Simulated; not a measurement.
Species: Th XXVII. Configuration: [Kr] 4d10 4f14 5s2 5p2.

All-electron calculation, scalar-relativistic Kohn-Sham, BLYP, spin-polarised, spherical densities, finite nucleus; open shells are filled with parallel spins first (spin-orbit coupling, left out, can overturn this in heavy ions); Fermi nuclear charge, rms radius 5.7848 fm. Program: a radial shooting solver on a logarithmic mesh with Libxc functionals.

Energy parts (Ry):
total: -52312.5159
kinetic: 60992.4359
electron-nucleus: -128719.4699
Hartree: 16272.6054
exchange-correlation: -858.0873

Orbitals (lengths in bohr, moments of r in powers of bohr; <r^-3> diverges for s and p1/2; r(max) is where P^2 peaks):
| orbital | occ. | eigenvalue (Ry) | r(max) | <r^-3> | <r^4> |
|---|---|---|---|---|---|
| 1s up | 1 | -8129.394 | 0.008453 | - | 2.201e-07 |
| 1s down | 1 | -8129.348 | 0.008453 | - | 2.201e-07 |
| 2s up | 1 | -1548.123 | 0.04995 | - | 0.00003043 |
| 2s down | 1 | -1548.099 | 0.04995 | - | 0.00003043 |
| 2p up | 3 | -1304.720 | 0.04242 | 43320 | 0.00002709 |
| 2p down | 3 | -1304.684 | 0.04242 | 43320 | 0.00002709 |
| 3s up | 1 | -424.0310 | 0.1411 | - | 0.001072 |
| 3s down | 1 | -424.0022 | 0.1411 | - | 0.001072 |
| 3p up | 3 | -355.9826 | 0.1433 | 10440 | 0.001256 |
| 3p down | 3 | -355.9505 | 0.1433 | 10440 | 0.001256 |
| 3d up | 5 | -294.8803 | 0.1169 | 1185 | 0.0009647 |
| 3d down | 5 | -294.8489 | 0.1169 | 1185 | 0.0009646 |
| 4s up | 1 | -141.4876 | 0.3139 | - | 0.02145 |
| 4s down | 1 | -141.4333 | 0.3140 | - | 0.02142 |
| 4p up | 3 | -119.0457 | 0.3340 | 2758 | 0.02905 |
| 4p down | 3 | -118.9862 | 0.3340 | 2759 | 0.02896 |
| 4d up | 5 | -95.77846 | 0.3365 | 286.4 | 0.03563 |
| 4d down | 5 | -95.70970 | 0.3365 | 286.8 | 0.03543 |
| 4f up | 7 | -70.93802 | 0.2919 | 64.58 | 0.03837 |
| 4f down | 7 | -70.86282 | 0.2919 | 64.75 | 0.03795 |
| 5s up | 1 | -63.97244 | 0.6347 | - | 0.2961 |
| 5s down | 1 | -63.62326 | 0.6333 | - | 0.2954 |
| 5p up | 2 | -56.05028 | 0.6894 | 826.5 | 0.4125 |
| 5p down | 0 | -55.67871 | 0.6882 | 829.0 | 0.4142 |
| 5d up | 0 | -47.19109 | 0.7455 | 84.14 | 0.5847 |
| 5d down | 0 | -46.83034 | 0.7449 | 83.84 | 0.5928 |
| 6s up | 0 | -36.96457 | 1.121 | - | 2.302 |
| 6s down | 0 | -36.89332 | 1.127 | - | 2.355 |

The highest occupied level is 5p up at -762.60 eV. Summed over all electrons, <r^2> = 7.231 bohr^2, which gives a Langevin (diamagnetic) susceptibility term of -5.73 x 10^-6 cm^3/mol. The density falls to 0.001 e/bohr^3 at r = 1.49 bohr.

Run time: the calculation behind this took 0.28 s of wall time on one thread (processor not recorded).
